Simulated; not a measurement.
A nudged elastic band was laid between two geometries of BCl2H2N + H2 (8 atoms, charge 0, multiplicity 1).

The calculation used RKS revPBE-D4/def2-SVP.

| Property | Result |
| --- | --- |
| movable images | 7 |
| climbing image | yes |
| spring | 5.0 eV/Å² |
| optimiser | quadratic models (default) |
| start path | through a guess of the saddle point |
| force threshold | 0.03 eV/Å |
| iteration limit | 60 |
| end points | relaxed |

Image 0:

```xyz
8
Properties=species:S:1:pos:R:3
B 0.052 -0.459 0.276
N 0.062 -0.494 1.677
H -0.777 -0.681 2.225
H 0.913 -0.353 2.220
Cl 1.554 -0.139 -0.621
Cl -1.464 -0.727 -0.614
H -0.615 2.860 0.466
H -0.516 2.447 1.102
```

Image 8:

```xyz
8
Properties=species:S:1:pos:R:3
B -0.036 0.499 0.061
N -0.146 0.275 1.684
H -0.311 -0.725 1.881
H 0.729 0.555 2.155
Cl 1.441 -0.509 -0.424
Cl -1.648 -0.151 -0.583
H 0.112 1.696 -0.125
H -0.931 0.814 2.080
```

(1) What changes between the two ends?

(2) Give the energies along the band, and the barrier.

(3) What is the geometry of the highest image?

(4) What are the harmonic wavenumbers there?

The band took 17 iterations and about 4 core-minutes.

## Answers

(1) Bonds broken: H7–H8. Bonds formed: B1–H7, N2–H8. BCl2H2N + H2 becomes BCl2H4N.

(2) The run converged. The highest image is number 4 of 0 to 8, 1.61 eV above the first end and 1.69 eV above the last; the last end lies 0.07 eV below the first. A vibrational analysis at the climbing image gives one clearly imaginary mode, 1254i cm⁻¹: a first-order saddle point. The orbitals stay closed-shell, which can raise the energy where a bond breaks towards radicals; this wasn't checked here.

| image | path coordinate (Å) | energy (eV) | H7–H8 (Å) | B1–H7 (Å) | N2–H8 (Å) |
| --- | --- | --- | --- | --- | --- |
| 0 | 0.00 | 0.00 | 0.77 | 3.39 | 3.05 |
| 1 | 0.53 | 0.03 | 0.76 | 2.95 | 2.69 |
| 2 | 1.05 | 0.18 | 0.76 | 2.46 | 2.35 |
| 3 | 1.58 | 0.82 | 0.79 | 1.92 | 1.89 |
| 4 | 2.10 | 1.61 | 1.03 | 1.46 | 1.39 |
| 5 | 2.73 | 0.45 | 1.70 | 1.25 | 1.04 |
| 6 | 3.35 | -0.01 | 2.38 | 1.22 | 1.03 |
| 7 | 3.97 | -0.05 | 2.48 | 1.22 | 1.03 |
| 8 | 4.59 | -0.07 | 2.59 | 1.22 | 1.03 |

(3) 
```xyz
8
Properties=species:S:1:pos:R:3
B -0.092 0.258 0.235
N -0.066 0.104 1.785
H -0.849 -0.411 2.200
H 0.837 -0.150 2.197
Cl 1.517 0.035 -0.564
Cl -1.563 -0.439 -0.559
H -0.315 1.704 0.234
H -0.260 1.353 1.203
```

(4) 1254i, 218, 236, 308, 412, 587, 687, 732, 770, 968, 1026, 1034, 1309, 1460, 1779, 2146, 3453, 3574 cm⁻¹.

Time of the run: 2.1 min on 2 threads of Arm Neoverse V2, with other jobs on the host, peak memory 0.12 GiB.
